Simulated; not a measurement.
Isolated molecules relaxed with PBE0-D4/def2-TZVP; ΔE leaves out vibrations. CCSD(T)/CBS adds triple-zeta CCSD(T) − MP2 to the extrapolated MP2 energy (def2 sets, frozen cores). DFT in def2-TZVPP. For Mg, Se outer-core shells are correlated without core-valence functions, which leaves a few kJ/mol of doubt a bond. Scalar relativity is left out up to krypton. Each species was taken in one conformer, which may not be the lowest.

Consider the substitution at a C–Mg bond: `C[O][Mg][CH3]` + `FB[SeH]` → `C[Se]BF` + `C[O][MgH]`.

```csv
level,ΔE (kJ/mol)
r2SCANh-D4,32.1
BHLYP-D4,28.5
BHLYP,32.5
MP2/def2-QZVPP,36.3
```

Problem. What does CCSD(T)/CBS give? (An estimate is asked.)

Solution. The program gave: +37.5 kJ/mol. The listed levels differ from it by -5.4, -9.0, -5.0, -1.2 kJ/mol.

Largest T1 diagnostic among the species: 0.012.

In def2-TZVPP, CCSD(T) changes the Hartree–Fock value by +5.5 kJ/mol (the triples alone add −0.6 kJ/mol) and MP2 changes it by +6.8 kJ/mol. From BLYP to BHLYP (50 % exact exchange), in def2-TZVPP and without D4, ΔE moves by −3.7 kJ/mol. Leaving LDA and LC-ωPBE aside and taking each functional with its dispersion term where it has one, the values, not all of them listed here, spread over 17.6 kJ/mol, from B97M-V to B2PLYP.

CCSD(T)/CBS has its own doubt, a few kJ/mol and more with outer-core shells, so smaller differences from it don't rank the levels.

Wall-clock times of runs on species here (5 to 10 atoms): PBE0-D4/def2-TZVPP single point (4 runs), 1.6 to 3.2 s each; r2SCANh-D4/def2-TZVPP single point (4 runs), 2.7 to 6 s each; PBE0-D4/def2-TZVP relaxation (4 runs), 11 to 24 s each; PBE0-D4/def2-TZVP vibrational analysis (4 runs), 41 s to 2.4 min each. They ran on 2 threads (processor not recorded). The program was a development build.
